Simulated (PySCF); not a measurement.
Cl2FGa (SMILES [F][Ga]([Cl])[Cl]), singlet, at a GFN2-xTB geometry (such geometries of metal compounds can be far from the true shape).

Input for PySCF:
```python
from pyscf import gto, scf, dft, solvent

mol = gto.M(
    atom='''
Ga    0.17122245   -0.03872298   -0.01887444
F     1.88590453   -0.42650859   -0.20788970
Cl   -0.64448431   -0.64260975    1.79302291
Cl   -0.66616491    0.93902091   -1.64854557
''',
    basis='6-31g',
    verbose=4,
)

mf = dft.RKS(mol)
mf.xc = 'm062x'
mf = mf.PCM()
mf.with_solvent.method = 'C-PCM'
mf.with_solvent.eps = 78.3553
mf.kernel()
```

Q: What does this run give for the Mulliken (on the basis functions themselves) charges in atom order, dipole moment, total energy, HOMO-LUMO gap?

A: 
```yaml
Mulliken (on the basis functions themselves) charges in atom order: Ga1 1.01, F2 -0.52, Cl3 -0.24, Cl4 -0.24
dipole_moment: 1.39 D
total_energy: -2944.7587 Eh
HOMO-LUMO gap: 9.91 eV
```
